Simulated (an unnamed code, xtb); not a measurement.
One start relaxed at several levels (xtb for GFN2-xTB, else the unnamed code in def2-TZVP; the unnamed code runs restricted): [H3O4S]+ (intended: SMILES O=S(O)(O)=[OH+]), flat 2D drawing taken as the geometry.

```xyz
8

O     -1.6961    -0.1894     0.9401
S     -0.3700    -0.1047     0.2653
O      0.9560    -0.0199    -0.4096
O      0.1304    -1.2275     1.1078
O     -0.8705     1.0182    -0.5772
H      1.1047     0.6373    -1.1006
H      1.0347    -1.5431     1.0022
H     -0.2892     1.4291    -1.2281
```
Charge +1, spin multiplicity 1.

The start has about Cs symmetry, which a relaxation tends to keep; saddle points are then followed down their imaginary modes, and whether a run stops on one can hang on numerical noise. Bonds are judged by distance (1.2 times the sum of covalent radii, 1.32 for bridging hydrogen, 1.5 where pieces are held stiffly; atoms across a flat four-ring of two O, N, S or halogen bridges, and doubly bridged s-block atoms, are not joined).

| level | first stationary point | lowering from it (kcal/mol) | final structure | point group | O–S bonds (Å) | O–H bonds (Å) | lowest mode (cm⁻¹) | rough cost (core-s, shared machine) |
|---|---|---|---|---|---|---|---|---|
| GFN2-xTB | minimum | 0.0 | same bonds | C1 | 1.393 to 1.536 | 0.964 to 0.965 | 103 | - |
| PBE-D3(BJ) | saddle of order 2, 342i, 136i cm⁻¹ | 85.3 | same bonds | C1 | ___ | ___ | ___ | 500 |

### Question
Estimate the withheld PBE-D3(BJ) entries.

### Answer

- PBE-D3(BJ), O–S bonds (Å): 1.415 to 1.566
- PBE-D3(BJ), O–H bonds (Å): 0.988 to 0.989
- PBE-D3(BJ), lowest mode (cm⁻¹): 226

GFN2-xTB: The run left the plane of its flat start without a push: numerical noise or an electronic solution of lower symmetry broke it.
PBE-D3(BJ): Another start of this set ends 1.01 kcal/mol lower at this level (same bonds; that end against this one: another conformation, H–O–S–O torsions 40/88° against 32/52/54/73/93°; C3).
